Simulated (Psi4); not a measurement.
Here is a job for Psi4.
```
memory 2 GB

molecule {
0 2
  C     1.30861165   -0.66808246    0.05267166
  C    -0.00226890   -0.00591686   -0.17384347
  C    -1.27029302   -0.62710254    0.29491680
  O     0.06023236    1.37157344   -0.29096905
  H     1.53836213   -0.77241003    1.12095110
  H     1.31221258   -1.66639962   -0.38308611
  H     2.09542902   -0.07348666   -0.40356032
  H    -2.13152788   -0.19910151   -0.22168556
  H    -1.42994138   -0.48737857    1.37424529
  H    -1.24957241   -1.69737896    0.10318956
  H    -0.83311926    1.73017914   -0.30477162
}

set basis 6-31g*
set reference uks

energy('pbe0')
print_variables()
```

Problem. What does this run give for the nuclear repulsion energy, <S^2>?

Solution. 
The nuclear repulsion energy is 125.8715 Eh and the <S^2> comes out as 0.754.

The nuclear repulsion energy follows from the geometry alone. The <S^2> belongs to the state on which the SCF converged, which isn't shown to be the lowest.

Problem. Roughly what does it cost on one core?

Solution. about 17 core-seconds (a rough figure).
